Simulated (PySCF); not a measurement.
Al2(mu-H)2(F)4 (Al₂F₄H₂), SMILES [F][AlH][F].[F][AlH][F] (of the two monomers; the molecule is their bridged dimer), neutral, multiplicity 1. Atoms are numbered in the order given.

```xyz
8

Al     0.0000     0.0000     1.2694
Al     0.0000     0.0000    -1.2694
H      1.1712     0.0000     0.0000
F      0.0000     1.4561     2.0517
F      0.0000    -1.4561     2.0517
H     -1.1712     0.0000     0.0000
F      0.0000     1.4561    -2.0517
F      0.0000    -1.4561    -2.0517
```

The structure is a stationary point at B3LYP-D3(BJ)/def2-SVP. The isomer is the one that the SMILES or the coordinates give; other isomers of the formula were not compared.

Two levels are set side by side: PBE/pcSseg-1 (PySCF) and B3LYP/pcSseg-1 (PySCF). GIAO shifts against CFCl3 (¹⁹F), TMS (¹H) at the same level; non-relativistic, no solvent, atoms listed together averaged. Differences are taken from unrounded values.

| quantity | PBE |
|---|---|
| δ(¹H) of H3, H6 (ppm) | 5.13 |
| δ(¹⁹F) of F4, F5, F7, F8 (ppm) | -229.9 |

### Question
These are the PBE values. What does B3LYP give? (Estimate from the structure and the level; the computed values follow.)

### Answer

```
quantity                         B3LYP  PBE minus B3LYP
------------------------------  ------  ---------------
δ(¹H) of H3, H6 (ppm)             4.45             0.68
δ(¹⁹F) of F4, F5, F7, F8 (ppm)  -215.7            -14.1
```

Rough cost on one machine, each run with all the roots and properties that it gave: B3LYP against PBE within a factor of 2.
